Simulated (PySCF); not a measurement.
**MP2, SCS-MP2 and SOS-MP2 from spin components**

System: CH₃O₂, charge +1, singlet, geometry from GFN2-xTB. Level: MP2/3-21G (PySCF). Sums are taken with unrounded values, so a last digit can differ.

PySCF was given this input:
```python
from pyscf import gto, scf, mp

mol = gto.M(
    atom='''
O     0.851809    0.788827    0.420931
C     0.516099   -0.173020   -0.103227
O    -0.998995   -0.451134   -0.171286
H     0.998297   -1.033837   -0.565574
H    -1.558831    0.301028    0.137339
H    -1.358567   -0.930619   -0.949564
''',
    basis='3-21g',
    charge=1,
    spin=0,
    verbose=4,
)

mf = scf.RHF(mol)
mf.kernel()

pt = mp.MP2(mf, frozen=3)
pt.kernel()
print('E(MP2) = %.10f' % pt.e_tot)
```

It gave an SCF energy of -187.973745 Eh, a same-spin correlation energy of -0.085941 Eh and an opposite-spin one of -0.256320 Eh.

Question: Work out the MP2, SCS-MP2 (6/5 and 1/3) and SOS-MP2 (1.3 and 0) correlation and total energies.

Answer: MP2: -0.256320 + (-0.085941) = -0.342260 Eh, total -188.316006 Eh, as the program printed. SCS-MP2: 1.2 × (-0.256320) + (-0.085941)/3 = -0.336231 Eh, total -188.309976 Eh. SOS-MP2: 1.3 × (-0.256320) = -0.333216 Eh, total -188.306961 Eh. Opposite spins carry 75 % of the MP2 correlation; same-spin pairs are already kept apart by exchange.
